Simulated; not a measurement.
InMe2Cl (C₂H₆ClIn). The state is a singlet with charge 0. Geometry relaxed at PBE0-D4/def2-SVP.

```xyz
10

In   -0.2842   -0.3722   -0.0435
C     1.7552   -0.9755    0.2623
H     2.0964   -0.6458    1.2548
H     2.4053   -0.5198   -0.4988
H     1.8230   -2.0694    0.1979
C    -1.3771    1.4707   -0.2040
H    -1.0496    2.0212   -1.0984
H    -1.1940    2.1002    0.6791
H    -2.4497    1.2504   -0.2839
Cl   -1.7253   -2.2598   -0.2655
```

In the def2 sets In takes a core potential; there is no spin–orbit coupling.

(1) Estimate the harmonic wavenumbers at RKS PBE0-D4/def2-SVP (unscaled). Is this a minimum?

Answers

(1) 41i, 36i, 112, 115, 121, 347, 487, 533, 660, 704, 722, 756, 1182, 1185, 1423, 1425, 1428, 1435, 3069, 3070, 3180, 3180, 3203, 3203 cm⁻¹. No: 2 imaginary modes, a saddle point. Zero-point energy 188.7 kJ/mol. Hardware: 2 threads of Arm Neoverse V1 on a shared host. Wall time 2.2 min.
